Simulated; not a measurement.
One change: `[GeH3][CH]1C=N1` becomes `C=NC1C=N1`.

PBE0-D4/def2-TZVP geometries, multiplicity 1. Each molecule was computed in one conformer, which needn't be the lowest.

Scalar relativity is left out up to krypton.

```
                                          property  `[GeH3][CH]1C=N1`
size of the dipole moment (ωB97M-V/def2-TZVPP) / D               2.12
                LUMO energy (PBE0/def2-TZVPP) / eV              -0.78
           HOMO–LUMO gap (ωB97M-V/def2-TZVPP) / eV              11.62
    zero-point energy (PBE0-D4/def2-TZVP) / kJ/mol              153.3
               HOMO–LUMO gap (PBE/def2-TZVPP) / eV               4.73
               LUMO energy (B3LYP/def2-TZVPP) / eV              -1.06
```

Q: What does the change do to each property? (Estimate.)

A: The calculation gave: 
```json
{"property": "size of the dipole moment (ωB97M-V/def2-TZVPP) / D", "`C=NC1C=N1`": "1.63", "shift": "-0.49"}
{"property": "LUMO energy (PBE0/def2-TZVPP) / eV", "`C=NC1C=N1`": "-0.84", "shift": "-0.06"}
{"property": "HOMO–LUMO gap (ωB97M-V/def2-TZVPP) / eV", "`C=NC1C=N1`": "11.01", "shift": "-0.61"}
{"property": "zero-point energy (PBE0-D4/def2-TZVP) / kJ/mol", "`C=NC1C=N1`": "176.0", "shift": "22.7"}
{"property": "HOMO–LUMO gap (PBE/def2-TZVPP) / eV", "`C=NC1C=N1`": "3.91", "shift": "-0.82"}
{"property": "LUMO energy (B3LYP/def2-TZVPP) / eV", "`C=NC1C=N1`": "-1.12", "shift": "-0.06"}
```

With PBE0 the HOMO rises by 0.63 eV and the LUMO falls by 0.06 eV, so the gap narrows by about 0.69 eV. PBE moves the HOMO by 0.72 eV and ωB97M-V by 0.59 eV. Dipoles are sizes alone; their direction can turn.

B3LYP here is the variant with VWN-RPA as its local correlation; programs differ in this.

Positive LUMOs are unbound, so they and the gaps depend on the basis.

Wall times of runs on species here (9 atoms): PBE0-D4/def2-TZVPP single point (2 runs), 3 to 3.9 s each; B97M-V/def2-TZVPP single point (2 runs), 11 to 14 s each; wB97M-V/def2-TZVPP single point (2 runs), 13 to 17 s each; PBE0-D4/def2-TZVP relaxation (2 runs), 48 to 54 s each; PBE0-D4/def2-TZVP vibrational analysis (2 runs), 2.3 to 3 min each. They ran on 2 threads of Arm Neoverse V1. The hosts were shared, and the program was a development build.
